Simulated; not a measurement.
Results of a calculation; reference values are marked as such.
Isoelectronic series with 33 electrons, each ion in its NIST ground configuration. Code: a radial shooting solver on a logarithmic mesh with Libxc functionals. Model: Dirac Kohn-Sham, PBE, spin-unpolarised, spherical densities, point nucleus; open shells fill j = l - 1/2 first. Total energies (hartree) and mean radii <r> (bohr):

ion        configuration  E (hartree)   4p3/2   4p1/2
As     [Ar] 3d10 4s2 4p3  -2260.93798   2.579   2.525
Nb8+   [Ar] 3d10 4s2 4p3  -3801.99160   1.153   1.134
In16+  [Ar] 3d10 4s2 4p3  -5786.11584  0.7970  0.7796
La24+  [Ar] 3d10 4s2 4p3   -8231.5131  0.6144  0.5969
Tb32+  [Ar] 3d10 4s2 4p3  -11164.0095  0.5007  0.4823
Ta40+  [Ar] 3d10 4s2 4p3  -14618.3802  0.4225  0.4027
Tl48+  [Ar] 3d10 4s2 4p3  -18641.6064  0.3650  0.3435
Ac56+  [Ar] 3d10 4s2 4p3  -23298.5394  0.3208  0.2973
Bk64+  [Ar] 3d10 4s2 4p3  -28682.0780  0.2857  0.2598
Db72+  [Ar] 3d10 4s2 4p3  -34933.0705  0.2571  0.2283

Timing: 10 timed runs behind this needed 0.09 to 0.11 s of wall time each (median 0.09 s), on one thread (processor not recorded).
